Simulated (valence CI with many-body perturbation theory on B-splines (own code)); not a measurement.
# No³¹⁺: what each term of the Hamiltonian does

Calculated by relativistic CI+MBPT: three valence electrons over a frozen Dirac-Fock core [Xe] 4f14, radial functions for each j: 9 s, 9 p, 10 d, 8 f, 5 g, 3 h, 1 i, with the one-electron correlation potential Σ1 (screened to all orders), the two-electron term Σ2, the three-electron term Σ3, Breit, model QED; selected single and double excitations, second order for the rest (own B-spline code, finite nucleus).

No measured spectrum was set against this ion. As an estimate, large intervals hold to a few tenths of a per cent, small ones and those within an open d or f shell to about a per cent. Only levels of the ground parity were solved; by the run's estimate the other parity begins above the list, which can be wrong where configurations are misplaced.

Each rung adds one term. CI alone is the Dirac-Coulomb CI over the frozen core; QED comes last and gives the full result, which names the levels. Energies are above (5d3/2^3) J=3/2 on the same rung, in cm⁻¹.

Levels are named by their leading jj configuration (3d3/2^4 stands for four electrons in 3d with j = 3/2), which in mixed levels can hold well under half, so a name can repeat and another be missing. Letters in brackets count levels of one name in rising energy.

| Level | CI alone |
| --- | --- |
| (5d3/2^2 5d5/2) J=5/2 [a] | 159121 |
| (5d3/2^2 5d5/2) J=3/2 | 171255 |
| (5d3/2^2 5d5/2) J=7/2 | 184094 |
| (5d3/2^2 5d5/2) J=9/2 | 185130 |
| (5d3/2^2 5d5/2) J=1/2 | 183481 |
| (5d3/2^2 5d5/2) J=5/2 [b] | 234856 |
| (5d3/2 5d5/2^2) J=7/2 [a] | 338259 |
| (5d3/2 5d5/2^2) J=9/2 | 350693 |
| (5d3/2 5d5/2^2) J=3/2 [a] | 357634 |
| (5d3/2 5d5/2^2) J=1/2 | 364101 |
| (5d3/2 5d5/2^2) J=5/2 [a] | 367676 |
| (5d3/2 5d5/2^2) J=11/2 | 373522 |
| (5d3/2 5d5/2^2) J=5/2 [b] | 388508 |
| (5d3/2 5d5/2^2) J=7/2 [b] | 390401 |
| (5d3/2 5d5/2^2) J=3/2 [b] | 430646 |
| (5d5/2^3) J=9/2 | 528426 |

Task: What do these energies become with core correlation, Breit and QED?

Result: (5d3/2^2 5d5/2) J=5/2 [a] 159129 (+8); (5d3/2^2 5d5/2) J=3/2 171060 (-195); (5d3/2^2 5d5/2) J=7/2 182436 (-1658); (5d3/2^2 5d5/2) J=9/2 182816 (-2314); (5d3/2^2 5d5/2) J=1/2 183007 (-473); (5d3/2^2 5d5/2) J=5/2 [b] 232789 (-2067); (5d3/2 5d5/2^2) J=7/2 [a] 338120 (-140); (5d3/2 5d5/2^2) J=9/2 349499 (-1194); (5d3/2 5d5/2^2) J=3/2 [a] 358014 (+380); (5d3/2 5d5/2^2) J=1/2 364376 (+276); (5d3/2 5d5/2^2) J=5/2 [a] 366122 (-1554); (5d3/2 5d5/2^2) J=11/2 370387 (-3135); (5d3/2 5d5/2^2) J=5/2 [b] 386683 (-1825); (5d3/2 5d5/2^2) J=7/2 [b] 387693 (-2708); (5d3/2 5d5/2^2) J=3/2 [b] 430264 (-382); (5d5/2^3) J=9/2 528036 (-390).

Task: How does the ionisation energy move along the ladder, and which term matters most?

Result: CI alone 968.52, + Σ1 971.02, + Σ2 972.27, + Σ3 972.26, + Breit 971.51, + QED 971.61 eV. The largest step is Σ1, 2.50 eV. NIST lists 969 ± 4 eV (theoretical).

The calculation behind this took 76 s (wall time) on one thread of Intel Xeon Platinum 8488C (Sapphire Rapids). The host was shared with other jobs, which can slow a run.
